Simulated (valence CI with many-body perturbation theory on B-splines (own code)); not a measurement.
# Energy levels of At LIII

Calculated by valence CI with perturbative core correlation (CI+MBPT): five valence electrons over a frozen Dirac-Fock core [Ar] 3d10, radial functions for each j: 11 s, 11 p, 10 d, 8 f, 5 g, 2 h, with the one-electron correlation potential Σ1, the two-electron term Σ2, the three-electron term Σ3, Breit, model QED; selected CI, second order for the rest, scaled by the run's own slope (own B-spline code, finite nucleus).

No measured spectrum was set against this ion. As an estimate, large intervals hold to a few tenths of a per cent, small ones and those within an open d or f shell to about a per cent. Among the levels kept, up to 2100 cm⁻¹ of a level comes from second order outside the variational space, and about a tenth of that is noise between levels of different J, which matters for small intervals.

Levels 91 to 135 of 167, with energies above the lowest level, (4s^2 4p1/2^2 4p3/2) J=3/2. "Leading %" is the weight of the configuration and term that name the level; weights of strongly mixed levels are sums over their largest components and can fall short, so below about 35 % the name and the second component can differ from the true leading terms, or belong to a minority configuration. In the jj column 3d3/2^4 stands for four electrons in 3d with j = 3/2. Lifetimes count E1, E2, E3, M1 and M2 decay at the calculated energies, and are blank where another channel may lead or the interval is too uncertain; long ones can be off by a factor of two.

| No. | Configuration | Term | J | E (Ry) | Leading % | Second component | Lifetime | Leading jj |
| --- | --- | --- | --- | --- | --- | --- | --- | --- |
| 91 | 4s 4p3 4d | 6D° | 3/2 | 51.596 | 32 | 31 % 4s 4p3 4d 4D° | 958 fs | 4s 4p1/2 4p3/2^2 4d3/2 (87 %) |
| 92 | 4s 4p3 4d | 6D° | 1/2 | 51.627 | 43 | 18 % 4s 4p3 4d 4D° | 1.29 ps | 4s 4p1/2 4p3/2^2 4d3/2 (91 %) |
| 93 | 4s 4p3 4d | 4F° | 5/2 | 51.739 | 36 | 25 % 4s 4p3 4d 6D° | 1.53 ps | 4s 4p1/2 4p3/2^2 4d3/2 (91 %) |
| 94 | 4s 4p2 4d2 | 4F | 3/2 | 52.066 | 42 | 29 % 4s 4p2 4d2 6G | 8.46 ps | 4s 4p1/2^2 4d3/2^2 (96 %) |
| 95 | 4s 4p3 4d | 4G° | 7/2 | 52.302 | 29 | 27 % 4s 4p3 4d 4F° | 1.17 ps | 4s 4p1/2 4p3/2^2 4d3/2 (90 %) |
| 96 | 4s 4p2 4d2 | 4F | 5/2 | 52.534 | 24 | 14 % 4s 4p2 4d2 2F | 8.00 ps | 4s 4p1/2^2 4d3/2^2 (94 %) |
| 97 | 4s 4p3 4d | 4G° | 9/2 | 52.999 | 40 | 40 % 4s 4p3 4d 2G° | 1.09 ps | 4s 4p1/2 4p3/2^2 4d3/2 (91 %) |
| 98 | 4s 4p3 4d | 4F° | 3/2 | 53.149 | 48 | 22 % 4s 4p3 4d 2D° | 589 fs | 4s 4p1/2 4p3/2^2 4d3/2 (92 %) |
| 99 | 4s 4p2 4d2 | 4P | 1/2 | 53.176 | 45 | 24 % 4s 4p2 4d2 6D | 6.74 ps | 4s 4p1/2^2 4d3/2^2 (94 %) |
| 100 | 4s 4p3 4d | 4P° | 5/2 | 53.550 | 31 | 19 % 4s 4p3 4d 4D° | 294 fs | 4s 4p1/2 4p3/2^2 4d3/2 (90 %) |
| 101 | 4s 4p3 4d | 4D° | 1/2 | 53.630 | 65 | 8 % 4s 4p3 4d 2S° | 433 fs | 4s 4p1/2 4p3/2^2 4d3/2 (87 %) |
| 102 | 4s 4p3 4d | 4D° | 7/2 | 53.710 | 35 | 21 % 4s 4p3 4d 2F° | 313 fs | 4s 4p1/2 4p3/2^2 4d3/2 (85 %) |
| 103 | 4s 4p3 4d | 4P° | 3/2 | 53.792 | 34 | 25 % 4s 4p3 4d 4S° | 253 fs | 4s 4p1/2 4p3/2^2 4d3/2 (93 %) |
| 104 | 4s 4p3 4d | 4F° | 3/2 | 54.109 | 32 | 21 % 4s 4p3 4d 4D° | 324 fs | 4s 4p1/2 4p3/2^2 4d3/2 (95 %) |
| 105 | 4s 4p3 4d | 4F° | 5/2 | 54.155 | 26 | 17 % 4s 4p3 4d 2F° | 418 fs | 4s 4p1/2 4p3/2^2 4d3/2 (92 %) |
| 106 | 4s 4p3 4d | 2F° | 5/2 | 54.283 | 29 | 18 % 4s 4p3 4d 4G° | 322 fs | 4s 4p1/2 4p3/2^2 4d3/2 (93 %) |
| 107 | 4s 4p3 4d | 2G° | 7/2 | 54.336 | 56 | 12 % 4s 4p3 4d 6D° | 288 fs | 4s 4p1/2 4p3/2^2 4d3/2 (86 %) |
| 108 | 4s 4p3 4d | 6D° | 9/2 | 54.584 | 44 | 23 % 4s 4p3 4d 4G° | 1.88 ps | 4s 4p1/2 4p3/2^2 4d5/2 (96 %) |
| 109 | 4s 4p3 4d | 4D° | 7/2 | 54.863 | 47 | 22 % 4s 4p3 4d 4F° | 914 fs | 4s 4p1/2 4p3/2^2 4d5/2 (85 %) |
| 110 | 4s 4p4 | 4P | 1/2 | 54.924 | 35 | 34 % 4s 4p4 2S | 282 fs | 4s 4p3/2^4 (95 %) |
| 111 | 4s 4p3 4d | 2P° | 1/2 | 55.023 | 45 | 18 % 4s 4p3 4d 4D° | 188 fs | 4s 4p1/2 4p3/2^2 4d3/2 (86 %) |
| 112 | 4s 4p3 4d | 2P° | 3/2 | 55.150 | 27 | 21 % 4s 4p3 4d 4D° | 239 fs | 4s 4p1/2 4p3/2^2 4d3/2 (84 %) |
| 113 | 4s 4p3 4d | 2F° | 5/2 | 55.479 | 31 | 15 % 4s 4p3 4d 2D° | 184 fs | 4s 4p1/2 4p3/2^2 4d3/2 (82 %) |
| 114 | 4s 4p3 4d | 4G° | 11/2 | 55.526 | 96 |  | 2.41 ps | 4s 4p1/2 4p3/2^2 4d5/2 (96 %) |
| 115 | 4s 4p3 4d | 4D° | 1/2 | 55.528 | 38 | 24 % 4s 4p3 4d 2P° | 214 fs | 4s 4p1/2 4p3/2^2 4d3/2 (80 %) |
| 116 | 4s 4p2 4d2 | 4F | 7/2 | 55.547 | 25 | 15 % 4s 4p2 4d2 6G | 2.87 ps | 4s 4p1/2^2 4d3/2 4d5/2 (88 %) |
| 117 | 4s 4p3 4d | 4F° | 9/2 | 55.647 | 56 | 33 % 4s 4p3 4d 2G° | 1.64 ps | 4s 4p1/2 4p3/2^2 4d5/2 (93 %) |
| 118 | 4s 4p3 4d | 2D° | 3/2 | 55.664 | 23 | 12 % 4s 4p3 4d 4D° | 164 fs | 4s 4p1/2 4p3/2^2 4d3/2 (79 %) |
| 119 | 4s 4p2 4d2 | 4F | 5/2 | 55.728 | 19 | 13 % 4s 4p2 4d2 6G | 2.43 ps | 4s 4p1/2^2 4d3/2 4d5/2 (89 %) |
| 120 | 4s 4p3 4d | 4D° | 1/2 | 55.790 | 28 | 27 % 4s 4p3 4d 4P° | 738 fs | 4s 4p1/2 4p3/2^2 4d5/2 (82 %) |
| 121 | 4s 4p2 4d2 | 4P | 3/2 | 55.958 | 27 | 26 % 4s 4p2 4d2 6D | 1.90 ps | 4s 4p1/2^2 4d3/2 4d5/2 (94 %) |
| 122 | 4s 4p2 4d2 | 2G | 9/2 | 55.970 | 18 | 12 % 4s 4p2 4d2 4F | 4.47 ps | 4s 4p1/2^2 4d3/2 4d5/2 (77 %) |
| 123 | 4s 4p3 4d | 4D° | 5/2 | 56.222 | 39 | 14 % 4s 4p3 4d 4P° | 1.01 ps | 4s 4p1/2 4p3/2^2 4d5/2 (92 %) |
| 124 | 4s 4p2 4d2 | 4H | 7/2 | 56.383 | 20 | 19 % 4s 4p2 4d2 2G | 2.80 ps | 4s 4p1/2^2 4d3/2 4d5/2 (79 %) |
| 125 | 4s 4p3 4d | 2D° | 3/2 | 56.509 | 29 | 26 % 4s 4p3 4d 4D° | 697 fs | 4s 4p1/2 4p3/2^2 4d5/2 (93 %) |
| 126 | 4s 4p3 4d | 2P° | 1/2 | 56.559 | 45 | 39 % 4s 4p3 4d 2S° | 614 fs | 4s 4p1/2 4p3/2^2 4d5/2 (77 %) |
| 127 | 4s 4p2 4d2 | 2F | 5/2 | 56.566 | 25 | 14 % 4s 4p2 4d2 4G | 2.02 ps | 4s 4p1/2^2 4d3/2 4d5/2 (90 %) |
| 128 | 4s 4p2 4d2 | 4F | 3/2 | 56.635 | 19 | 10 % 4s 4p2 4d2 2P | 2.23 ps | 4s 4p1/2^2 4d3/2 4d5/2 (80 %) |
| 129 | 4s 4p3 4d | 2F° | 7/2 | 56.656 | 48 | 22 % 4s 4p3 4d 2G° | 1.08 ps | 4s 4p1/2 4p3/2^2 4d5/2 (92 %) |
| 130 | 4s 4p3 4d | 4D° | 5/2 | 56.742 | 34 | 17 % 4s 4p3 4d 4P° | 531 fs | 4s 4p1/2 4p3/2^2 4d5/2 (90 %) |
| 131 | 4s 4p2 4d2 | 2P | 1/2 | 57.070 | 34 | 21 % 4s 4p2 4d2 4D | 1.79 ps | 4s 4p1/2^2 4d3/2 4d5/2 (92 %) |
| 132 | 4s 4p3 4d | 2F° | 7/2 | 57.134 | 37 | 24 % 4s 4p3 4d 4D° | 502 fs | 4s 4p1/2 4p3/2^2 4d5/2 (91 %) |
| 133 | 4s 4p3 4d | 2P° | 3/2 | 57.160 | 41 | 20 % 4s 4p3 4d 4D° | 533 fs | 4s 4p1/2 4p3/2^2 4d5/2 (88 %) |
| 134 | 4s 4p3 4d | 2G° | 9/2 | 57.280 | 74 | 11 % 4s 4p3 4d 4G° | 519 fs | 4s 4p1/2 4p3/2^2 4d5/2 (89 %) |
| 135 | 4s 4p3 4f | 4F | 7/2 | 57.299 | 26 | 15 % 4s 4p3 4f 6F | 1.37 ps | 4s 4p1/2^2 4p3/2 4f5/2 (85 %) |

Where two levels of one J and parity lie close, their mixing, g and order are uncertain.

Time and hardware: the calculation behind this needed 4.1 min on one thread of Intel Xeon 6975P-C (Granite Rapids). The host was shared, so the time is rough.
